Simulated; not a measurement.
`O=C[Te][SiH2][AlH2]` + `O[SiH2][AlH2]` → `[AlH2][O][SiH2][AlH2]` + `O=C[Te][SiH3]`  (cleavage of the Al–Si bond)

Gas-phase electronic energies from the program, PBE0-D4/def2-TZVP geometries. CCSD(T)/CBS is the MP2 limit (def2-TZVPP, def2-QZVPP) plus CCSD(T) − MP2 in def2-TZVPP, frozen cores. Elements past krypton have def2 core potentials. For Te outer-core shells are correlated without core-valence functions, which leaves a few kJ/mol of doubt a bond. One conformer a species, not always the lowest. Close contacts that the SMILES don't draw, and that count in the energies: Al···Te 2.86 Å in `O=C[Te][SiH2][AlH2]`.

```json
{"level": "HF/def2-TZVPP", "ΔE (eV)": "-1.85"}
{"level": "MP2/def2-TZVPP", "ΔE (eV)": "-1.42"}
```

Task: What does CCSD(T)/CBS give? (An estimate is asked.)

Result: The calculation gave: -1.33 eV. The listed levels differ from it by -0.52, -0.09 eV.

Largest T1 diagnostic among the species: 0.016.

In def2-TZVPP, CCSD(T) changes the Hartree–Fock value by +0.48 eV (the triples alone add +0.08 eV) and MP2 changes it by +0.43 eV. The D4 term adds +0.07 eV with B3LYP and +0.04 eV with PBE0; it sums over pairs of atoms, weighted by their polarisabilities, and B3LYP, whose exchange is more repulsive, gets the larger term.

B3LYP here is the variant with VWN-RPA as its local correlation; programs differ in this.

CCSD(T)/CBS has its own doubt, a few kJ/mol and more with outer-core shells, so smaller differences from it don't rank the levels.

Wall-clock times of runs on species here (8 to 10 atoms): PBE0-D4/def2-TZVPP single point (4 runs), 2.7 to 4.4 s each; MP2/def2-QZVPP single point (4 runs), 17 to 28 s each; PBE0-D4/def2-TZVP vibrational analysis (3 runs), 1.9 to 3.6 min each; CCSD(T)/def2-TZVPP single point (4 runs), 46 s to 6.9 min each. They ran on 2 to 4 threads of various Arm Neoverse processors. The hosts were shared, so the times are rough. The program was a development build.
